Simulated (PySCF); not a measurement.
**Finite-field polarisability of Kr+ (krypton, charge +1)**

[Ar] 3d10 4s2 4p5, 2P determinant. Calculation: PySCF 2.14, in aug-cc-pVQZ-DK (8s7p5d3f2g, 93 functions); scalar relativity by spin-free X2C-1e. Frozen: [Ar] 3d10. Energy changes in a uniform field (μhartree):

| axis | F (au) | HF | MP2 | CCSD | CCSD(T) |
| --- | --- | --- | --- | --- | --- |
| x | 0.0044 | -99.106 | -100.013 | -99.738 | -99.949 |
| x | 0.0088 | -396.473 | -400.106 | -399.006 | -399.852 |
| y | 0.0043 | -98.894 | -100.184 | -99.828 | -100.120 |
| y | 0.0086 | -395.660 | -400.825 | -399.400 | -400.571 |

By symmetry the remaining axis equals y.

**Question.** Derive α along x at CCSD(T) from the two fields.

**Answer.** With ΔE = −αF²/2 − γF⁴/24, α = −(16 ΔE(F) − ΔE(2F))/(6F²) = 10.32 bohr³.

**Question.** And the mean polarisability at each level?

**Answer.** The components xx, yy, zz at CCSD(T) are 10.32, 10.83, 10.83, the third axis being equal by symmetry to one of the two computed. Means: HF 10.54, MP2 10.67, CCSD 10.63, CCSD(T) 10.66 bohr³.
